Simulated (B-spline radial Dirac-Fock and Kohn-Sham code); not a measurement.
The M5-N67N67 Auger spectrum of Ra⁶⁺

System: Ra⁶⁺ in the configuration [Xe] 4f14 5d10 6s2 6p2.

Calculated with an atomic code on a B-spline grid, using Dirac-Fock ΔSCF + Breit + QED. The two-hole levels come from diagonalising the Coulomb interaction among the jj configurations; intensities are independent-particle Coulomb rates. Kinetic energies are from the vacuum level. Correlation energy is missing from these numbers. Open outer shells are spectators and are not coupled to the holes.

```
kinetic energy (eV)  J  leading jj holes (weight)  leading LS term (weight)
             2403.0  0                N6N6 (0.89)                ¹S0 (0.75)
             2414.2  2                N6N6 (0.88)                ¹D2 (0.49)
             2418.5  1                N6N7 (1.00)                ³P1 (1.00)
             2419.1  4                N6N6 (0.98)                ³H4 (0.63)
             2419.9  6                N6N7 (0.96)                ¹I6 (0.97)
             2421.5  2                N6N7 (0.80)                ³P2 (0.56)
             2421.9  0                N7N7 (0.89)                ³P0 (0.75)
             2425.9  3                N6N7 (1.00)                ³F3 (1.00)
             2426.3  4                N6N7 (0.98)                ³F4 (0.35)
             2428.0  5                N6N7 (1.00)                ³H5 (1.00)
             2429.4  2                N7N7 (0.91)                ¹D2 (0.50)
             2434.0  4                N7N7 (1.00)                ³F4 (0.60)
             2435.4  6                N7N7 (0.96)                ³H6 (0.97)
```

The intensity is shared as follows: 2419.9 eV 43.9 %, 2435.4 eV 20.7 %, 2434.0 eV 9.2 %, 2428.0 eV 9.2 %, 2426.3 eV 6.6 %, 2429.4 eV 3.7 %, 2425.9 eV 2.7 %, 2421.5 eV 1.2 %, 2414.2 eV 1.1 %, 2419.1 eV 0.6 %, 2421.9 eV 0.4 %, 2418.5 eV 0.3 %, 2403.0 eV 0.3 %.

The strongest line, by its leading LS label ¹I6, lies at 2419.9 eV. The mean weight of the leading component is 0.94 in jj and 0.74 in LS coupling, so jj labels describe these levels better.

Run: 47 s of CPU time on 1 thread of Neoverse-V2 (shared host), peak memory 0.61 GiB.
